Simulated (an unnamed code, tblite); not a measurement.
Cost and result up the ladder for Cu(THT)(SH) (C4H9CuS2) (16 atoms). Total charge 0; singlet. Geometry: B3LYP-D4/def2-SVP.

| atom | x (Å) | y (Å) | z (Å) |
| --- | --- | --- | --- |
| Cu1 | 2.291 | -0.242 | 0.246 |
| S2 | 0.389 | -0.419 | 1.422 |
| C3 | -0.597 | -1.458 | 0.220 |
| C4 | -1.573 | -0.504 | -0.484 |
| C5 | -0.934 | 0.889 | -0.523 |
| C6 | -0.424 | 1.161 | 0.888 |
| H7 | -1.102 | -2.252 | 0.787 |
| H8 | 0.116 | -1.919 | -0.475 |
| H9 | -1.813 | -0.877 | -1.492 |
| H10 | -2.518 | -0.458 | 0.082 |
| H11 | -0.086 | 0.904 | -1.229 |
| H12 | -1.651 | 1.662 | -0.841 |
| H13 | 0.322 | 1.964 | 0.948 |
| H14 | -1.243 | 1.375 | 1.591 |
| S15 | 3.973 | -0.004 | -1.080 |
| H16 | 4.850 | 0.179 | -0.061 |

The unnamed code on 4 threads of Arm Neoverse V2 on a shared host; xTB runs through tblite. Times are rough, summed over both states, and most runs start from the orbitals of an earlier one. PBE0-D4/def2-TZVP serves as the yardstick here, not as an exact answer. The other state is a doublet.

The xTB rows come from tblite. LC-ωPBE has ω = 0.4 bohr⁻¹.

Raw xTB energies of ions are shifted by several eV.

```json
{"level": "GFN1-xTB", "functions": "61"}
{"level": "GFN2-xTB", "functions": "52"}
{"level": "PBE-D4/def2-TZVP", "functions": "297", "wall time": "15 s"}
{"level": "PBE0-D4/def2-TZVP", "functions": "297", "wall time": "34 s"}
{"level": "LC-ωPBE/def2-TZVP", "functions": "297", "wall time": "34 s"}
```

(1) Estimate what each level gives for the vertical IE (eV).

Answers

(1) 
```
            level  vertical IE (eV)  difference from PBE0-D4/def2-TZVP (eV)
         GFN1-xTB             12.96                                    5.39
         GFN2-xTB             12.18                                    4.62
 PBE-D4/def2-TZVP              7.48                                   -0.08
PBE0-D4/def2-TZVP              7.57                                    0.00
LC-ωPBE/def2-TZVP              7.63                                    0.06
```
